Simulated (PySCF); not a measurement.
Cost against size for one kind of job: PySCF, GIAO PBE0/pcSseg-1 NMR shielding, non-relativistic, gas phase; work: shieldings, charges and field gradients. Hardware: Arm Neoverse V1, one thread, on a shared host. Times come from a shared host and carry two figures at best. Peak memory is the resident size of the whole Python process, interpreter and libraries included.

| species (SMILES) | atoms | electrons | basis functions | SCF cycles | wall time | peak memory |
| --- | --- | --- | --- | --- | --- | --- |
| C#CC#CC(=C)C(=C)F | 14 | 62 | 178 | 14 | 25 s | 0.80 GiB |
| C=C[Si@@](O)(C=O)[SiH2]S | 16 | 86 | 197 | 14 | 41 s | 0.89 GiB |
| CB([SiH3])/C(C)=C/B(O)O | 21 | 76 | 220 | 14 | ? | ? |
| C[C@H](Cl)/C(=C/O[SiH3])C[SiH3] | 22 | 96 | 239 | 14 | 64 s | 1.2 GiB |
| C#CB[C@@H]([GeH3])B[CH2][GeH3] | 20 | 110 | 244 | 13 | 74 s | 1.2 GiB |

Q: Estimate the withheld figures.

A: `CB([SiH3])/C(C)=C/B(O)O`: 50 s, 0.98 GiB.

Q: Which species took longest, and how many times the shortest run?

A: `C#CB[C@@H]([GeH3])B[CH2][GeH3]`, at 74 s: about 3 times the shortest (25 s).
